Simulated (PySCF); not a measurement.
**Computed properties of C5H6F2, SMILES C=C/C(F)=C(\C)F**

C₅H₆F₂, SMILES C=C/C(F)=C(\C)F. Geometry optimised at ωB97X-D3(BJ)/def2-SVP. One conformer was computed; it need not be the lowest. All values are computed for the isolated molecule unless a solvent is named; none is compared with measurement here.

**Structure.** The optimised structure has Cs symmetry. All 33 harmonic modes at ωB97X-D3(BJ)/def2-SVP (PySCF) are real, so it is a minimum. With heavy atoms numbered as in [CH2:1]=[CH:2]/[C:3]([F:4])=[C:5](\[CH3:6])[F:7], the shortest bond between them is C1–C2 at 1.337 Å and the longest C5–C6 at 1.491 Å.

**Vibrations.** The strongest infrared lines (harmonic, unscaled, degenerate partners summed) lie at 1293 cm⁻¹ (108 km/mol, C 60 %, H 23 %, F 17 %), 1123 cm⁻¹ (77 km/mol, C 61 %, H 29 %, F 10 %), 1354 cm⁻¹ (65 km/mol, C 60 %, H 35 %). The softest mode is at 111 cm⁻¹ and the zero-point energy is 62.1 kcal/mol.

**Electronic structure.** PBE0/def2-TZVP (PySCF) places the frontier levels at -6.58 and -0.88 eV, a gap of 5.70 eV, and gives a dipole moment of 2.72 D and a mean polarisability of 67.4 bohr³. PBE/def2-TZVP (PySCF) at the same geometry gives -5.49 and -1.76 eV, so its gap is 1.97 eV narrower. An orbital gap is neither the optical nor the fundamental gap.

**Excitations.** TDA-M06-2X/def2-SVPD (PySCF) has S1 at 6.06 eV (205 nm, f = 0.000, dark); the most intense of the 10 singlets computed lies at 6.16 eV (f = 0.95). T1 (TDA) is at 3.45 eV, 2.61 eV under S1. TDA-PBE/def2-SVPD (PySCF) puts S1 at 5.38 eV. No vertical singlet excitation falls in the visible range (under 3.1 eV).

**NMR.** GIAO shifts at KT2/pcSseg-1 (PySCF) (non-relativistic, atoms alike by connectivity averaged): ¹³C from 17.7 to 147.6 ppm against TMS; ¹H from 2.3 to 6.3 ppm against TMS; ¹⁹F from -194.2 to -158.1 ppm against CFCl3.

**Solvation.** SMD-ωB97X/def2-SVP (PySCF) gives 0.2 kcal/mol in water, -2.8 kcal/mol in n-hexane, -3.6 kcal/mol in methanol (1 M in both phases, gas-phase geometry); of these solvents methanol holds the molecule best.
